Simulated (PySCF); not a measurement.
C₅H₆O₂S₂.
SMILES: `CS(=O)(=O)C1=CSC=C1`

Computed with TDDFT B3LYP/def2-SVPD, vertical, gas phase, core orbitals frozen in the response in PySCF 2.14.0, density-fitted response routines. Isolated species at its GFN2-xTB geometry (one conformer only). Torsions of this conformer, `[CH3:1][S:2](=[O:3])(=[O:4])[c:5]1[cH:6][cH:7][s:8][cH:9]1`: C1–S2–C5–C6 -81°.

Orbital energies (eV): HOMO-3 -8.54, HOMO-2 -8.34, HOMO-1 -7.90, HOMO -7.52, LUMO -1.52, LUMO+1 -0.33, LUMO+2 -0.19.

Lowest singlets, with some entries withheld (?).

| state | E (eV) | f | main configurations (H = HOMO, L = LUMO) |
| --- | --- | --- | --- |
| S1 | 5.59 | 0.048 | H→L (77%), H-1→L (12%) |
| S2 | 5.75 | 0.046 | H-1→L (57%), H-2→L (23%), H→L (11%) |
| S3 | ? | ? | ? |
| S4 | 6.13 | 0.0031 | H→L+1 (72%), H→L+2 (25%) |
| S5 | 6.19 | 0.0055 | H-3→L (96%) |
| S6 | 6.40 | 0.0010 | H-1→L+1 (73%), H-1→L+2 (21%) |
| S7 | 6.69 | 0.031 | H→L+3 (46%), H-4→L (23%), H→L+2 (20%) |
| S8 | ? | ? | ? |

Task: Supply the missing values.

Result: 
- S3: E = 5.95 eV; f = 0.033; H-2→L (73%), H-1→L (12%)
- S8: E = 6.70 eV; f = 0.0022; H-4→L (74%), H→L+3 (17%)

Task: Where do the lowest triplets lie (Tamm–Dancoff)?

Result: T1 3.85 eV, H→L (94%); T2 4.60 eV, H-1→L (93%); T3 5.37 eV, H→L+2 (48%), H→L+1 (30%). E(S1) − E(T1) = +1.74 eV.

Task: How far apart are S4 and S7, in eV and cm⁻¹?

Result: 6.685 − 6.127 = 0.558 eV, or about 4500 cm⁻¹.

Task: What is the mean static polarisability from the same response equations?

Result: 101.2 au (15.00 Å³), with principal values 77.3, 97.1 and 129.1 au.

The TDDFT B3LYP/def2-SVPD run behind this (15 atoms in its input) took 92 s of wall time on one thread (processor not recorded).
